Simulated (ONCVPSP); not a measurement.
# Which change was made? (Ni, ONCV)

nickel (Ni), optimised norm-conserving Vanderbilt (ONCV), made with ONCVPSP 4.0.1 (LDA (Perdew-Wang 92), scalar-relativistic). Core [Ne], reference 3s2 3p6 3d9 4s1. Waves: 3s+4s: rc 1.15 bohr, ncon 4, nbas 7, qcut 13.6 1/bohr, 2 projectors; 3p: rc 1.00 bohr, ncon 3, nbas 6, qcut 14 1/bohr, 2 projectors, debl 1.2 Ha; 3d: rc 1.00 bohr, ncon 3, nbas 7, qcut 15.5 1/bohr, 1 projector. Local part: polynomial inside 0.90 bohr (lpopt 5, dvloc0 2 Ha). Core correction: none.

In the p channel the program set the typed energies aside and used -2.439, 0.250 Ha.

Cutoffs, loose and tight: the cutoffs (Ha) at which the residual kinetic energy of the hardest occupied pseudo-wave falls to 1 and 0.1 mHa per electron. They do not see the model core or the augmentation charge, which bear on the density cutoff. Test errors are all-electron minus pseudo excitation energies from the reference, over the configurations 3s2 3p6 3d8 4s2; 3s2 3p6 3d8 4s1; 3s2 3p6 3d8 4s0; 3s2 3p6 3d8 4s1.5; variants that change the core or the reference have their own tests.

The base gives: outcome: generated, projector energies reset by the program; cutoff, loose: 90 Ha; cutoff, tight: 102 Ha; bound ghosts: none; GHOST(+) flags above zero: none; largest test error (meV): -4.5.

Problem. After one change the result is: outcome: failed: ERROR pspot: first pseudo wave function has node, program will stop. Which change was it?
A. s: rc 1.66
B. reference 3s2 3p6 3d8 4s2
C. d: qcut 10.6
D. core [Ne] 3s2, valence charge 16; reference 3p6 3d8; waves now s scattering state at 0.17 Ha: rc 1.30 bohr, ncon 4, nbas 8, qcut 5.7 1/bohr, 3 projectors, debl 0.9 Ha; 3p: rc 1.15 bohr, ncon 4, nbas 8, qcut 12.7 1/bohr, 2 projectors, debl 3.9 Ha; 3d: rc 1.25 bohr, ncon 4, nbas 9, qcut 10.8 1/bohr, 2 projectors, debl 1 Ha; local potential polynomial inside 0.95 bohr (lpopt 5, dvloc0 1 Ha)

Solution. A. The others give: core [Ne] 3s2, valence charge 16; reference 3p6 3d8; waves now s scattering state at 0.17 Ha: rc 1.30 bohr, ncon 4, nbas 8, qcut 5.7 1/bohr, 3 projectors, debl 0.9 Ha; 3p: rc 1.15 bohr, ncon 4, nbas 8, qcut 12.7 1/bohr, 2 projectors, debl 3.9 Ha; 3d: rc 1.25 bohr, ncon 4, nbas 9, qcut 10.8 1/bohr, 2 projectors, debl 1 Ha; local potential polynomial inside 0.95 bohr (lpopt 5, dvloc0 1 Ha) → outcome: failed: optimize: ERROR ps0norm > uunorm, code will stop | reference 3s2 3p6 3d8 4s2 → outcome: generated, projector energies reset by the program; cutoff, loose: 91 Ha; cutoff, tight: 103 Ha; bound ghosts: none; GHOST(+) flags above zero: none; largest test error (meV): -13 | d: qcut 10.6 → outcome: generated, projector energies reset by the program; cutoff, loose: 169 Ha; cutoff, tight: 308 Ha; bound ghosts: none; GHOST(+) flags above zero: none; largest test error (meV): -23.

Run times: 5 timed runs behind this (2 unconverged or failed) lasted 0.11 to 2.6 s of wall time each (median 2.6 s), on one thread (processor not recorded).
